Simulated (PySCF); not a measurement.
Si(CCH)2(Cl)2 (C₄H₂Cl₂Si), SMILES C#C[Si](Cl)(Cl)C#C. Heavy atoms are numbered as in [CH:1]#[C:2][Si:3]([Cl:4])([Cl:5])[C:6]#[CH:7]. Hydrogens are named by the atom that carries them.

Geometry optimised at PBE0-D3(BJ)/def2-SVP.

These are PBE/def2-TZVP (PySCF) values and carry that method's errors.

ESP charges are fitted to the potential on shells at 1.4 to 2.0 van der Waals radii. Atomic charges (e), one atom of each kind:

| atom | ESP fit | IAO | meta-Löwdin | Löwdin | Mulliken |
|---|---|---|---|---|---|
| C1 (CH) | -0.39 | -0.14 | -0.11 | -0.05 | -0.11 |
| C2 | 0.12 | -0.35 | -0.30 | -0.18 | -0.16 |
| Si3 | -0.05 | [?] | 0.95 | -0.41 | 0.54 |
| Cl4 | -0.02 | [?] | -0.25 | 0.30 | -0.17 |
| H on C1 | 0.31 | [?] | 0.18 | 0.13 | 0.18 |

### Question
Complete the blanks. (An estimate is asked for; the answer gives what the named calculation found.)

### Answer

- Si3, IAO: 1.10
- Cl4, IAO: -0.27
- H on C1, IAO: 0.21

### Question
Give the Mayer and Wiberg (Löwdin basis) orders of the bonds. (The exact figures need the calculation; the answer reports its results.)

### Answer

```json
[
 {"bond": "C1–C2", "Mayer": "2.62", "Wiberg": "2.96"},
 {"bond": "C2–Si3", "Mayer": "1.07", "Wiberg": "1.14"},
 {"bond": "Si3–Cl4", "Mayer": "1.21", "Wiberg": "1.82"},
 {"bond": "Si3–Cl5", "Mayer": "1.21", "Wiberg": "1.82"},
 {"bond": "Si3–C6", "Mayer": "1.07", "Wiberg": "1.14"},
 {"bond": "C6–C7", "Mayer": "2.62", "Wiberg": "2.96"}
]
```
